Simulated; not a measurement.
Two isomers of C2H6BN: A = `BCC=N`, B = `CN1BC1`.

Program: an electronic-structure code. Geometries: PBE0-D4/def2-TZVP. ΔE: electronic, gas phase. CBS: MP2 limit from def2 TZ/QZ plus the TZ coupled-cluster correction, frozen cores. Functionals use def2-TZVPP. B3LYP here is the variant with VWN-RPA as its local correlation; programs differ in this. Each species was taken in one conformer, which may not be the lowest.

Q: Which is lower in electronic energy at CCSD(T)/CBS, and by how much? (Best estimate.)

A: Computed: B, by 5.7 kcal/mol.

Q: Give E(B) − E(A) in kcal/mol with B2PLYP, CCSD/def2-TZVPP, PBE-D4, BLYP-D4, CCSD(T)/def2-TZVPP, ωB97M-V, B3LYP-D4. (An estimate is asked.)

A: the program gave: B2PLYP -6.1, CCSD/def2-TZVPP -4.6, PBE-D4 -9.7, BLYP-D4 -5.4, CCSD(T)/def2-TZVPP -5.0, ωB97M-V -7.3, B3LYP-D4 -6.1. None reverses the order clearly.

Q: Does the order hold for the free energy at 298.15 K (harmonic terms from PBE0-D4)? (Estimate.)

A: The calculation gave: Yes: G(B) − G(A) = -3.1 kcal/mol, for one conformer each.

Largest T1 diagnostic: 0.013.

Leaving LDA and LC-ωPBE aside and taking each functional with its dispersion term where it has one, the values, not all of them listed here, spread over 4.5 kcal/mol, from HSE06-D4 to BHLYP-D4. LDA lies −6.0 kcal/mol from PBE without D4. At CCSD(T), def2-SVP lies −3.7 kcal/mol from the extrapolated value and def2-TZVPP +0.8 kcal/mol.

Wall-clock times of runs on species here (10 atoms): BLYP-D4/def2-TZVPP single point (2 runs), 2.1 to 2.4 s each; PBE0-D4/def2-TZVPP single point (2 runs), 2.2 to 3.2 s each; B97M-V/def2-TZVPP single point (2 runs), 8 to 11 s each; PBE0-D4/def2-TZVP vibrational analysis (2 runs), 1.7 to 2.1 min each. They ran on 2 threads of Arm Neoverse V1 or Arm Neoverse V2. The hosts were shared, and the program was a development build.
